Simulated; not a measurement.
Computed with an electronic-structure code on PBE0-D4/def2-TZVP structures; ΔE is electronic, products minus reactants. CCSD(T)/CBS is the MP2 limit (def2-TZVPP, def2-QZVPP) plus CCSD(T) − MP2 in def2-TZVPP, frozen cores. This one scheme is used for every species. DFT in def2-TZVPP. One conformer a species, not always the lowest.

`C[SiH2]O` + `B[SiH2]BO` → `B[SiH2]B[SiH2]C` + hydrogen peroxide  (formal exchange of groups at the Si–O bond)

CCSD(T)/CBS gives +584.8 kJ/mol.

Task: Another level gave +567.6 kJ/mol. Which?
A. r2SCAN-D4/def2-TZVPP
B. PBE0/def2-TZVPP
C. CCSD(T)/def2-TZVPP
D. HF/def2-TZVPP

Result: B. PBE0 567.6, HF/def2-TZVPP 618.7, CCSD(T)/def2-TZVPP 579.4, r2SCAN-D4 573.5 kJ/mol.

Largest T1 diagnostic among the species: 0.016.

The D4 term adds −8.4 kJ/mol with B3LYP and −5.2 kJ/mol with PBE0; it sums over pairs of atoms, weighted by their polarisabilities, and B3LYP, whose exchange is more repulsive, gets the larger term. From PBE to PBE0 (25 % exact exchange), in def2-TZVPP and without D4, ΔE moves by +19.4 kJ/mol. In def2-TZVPP, CCSD(T) changes the Hartree–Fock value by −39.2 kJ/mol (the triples alone add −6.2 kJ/mol) and MP2 changes it by −10.5 kJ/mol.

B3LYP here is the variant with VWN-RPA as its local correlation; programs differ in this.

CCSD(T)/CBS has its own doubt, a few kJ/mol and more with outer-core shells, so smaller differences from it don't rank the levels.

Wall times of runs on species here (4 to 15 atoms): PBE0-D4/def2-TZVPP single point (4 runs), 0.45 to 3.1 s each on 2 to 4 threads; PBE0-D4/def2-TZVP vibrational analysis (3 runs), 4 s to 2.1 min each on 2 threads. They ran on AMD EPYC 9R14 or Intel Xeon Platinum 8488C (where recorded). Some hosts were shared, and the program was a development build.
